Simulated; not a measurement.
Program: an electronic-structure code.

Input:

```yaml
crystal:
  periodic: [false, false, false]
  atoms:
    - { symbol: B, position_ang: [0.027248, -0.028082, 0.008916] }
    - { symbol: C, position_ang: [0.035496, 0.006501, 1.574939] }
    - { symbol: H, position_ang: [-0.781324, -0.636825, 1.938156] }
    - { symbol: H, position_ang: [0.936225, -0.342309, 2.054849] }
    - { symbol: H, position_ang: [-0.219331, 0.989763, 1.975868] }
    - { symbol: F, position_ang: [1.080704, -0.291214, -0.699929] }
    - { symbol: F, position_ang: [-1.083962, 0.304547, -0.650483] }
basis:
  gaussian: { orbitals: "6-31G*" }
hamiltonian:
  xc: { name: BHLYP }
  dispersion: d4
md:
  timestep: 0.25
  n_steps: 25
  ensemble: nvt_langevin
  temperature: 1500.0
  initial_velocities: maxwell_boltzmann
  seed: 905225
  temperature_schedule: [{ n_steps: 500, end_temperature: 100.0 }]
```

Run as:

```bash
$ dft run input.yaml --threads 1 --pin off --max-ram 2048MiB --backend cpu --events-out ev --progress --plain --runs-dir out
```

Q: What happens when this is run?

A: The input was rejected before any iteration.

```
Error: invalid value for `md.temperature_schedule`: takes 500 steps (the sum of its n_steps), more than the run's md.n_steps: 25 — raise that, or shorten the schedule
```

The BHLYP-D4/6-31G* dynamics run behind this (7 atoms in its input) lasted 0.02 s of wall time on one thread of Arm Neoverse V2. The host was shared, so the time is rough. The program was a development build.
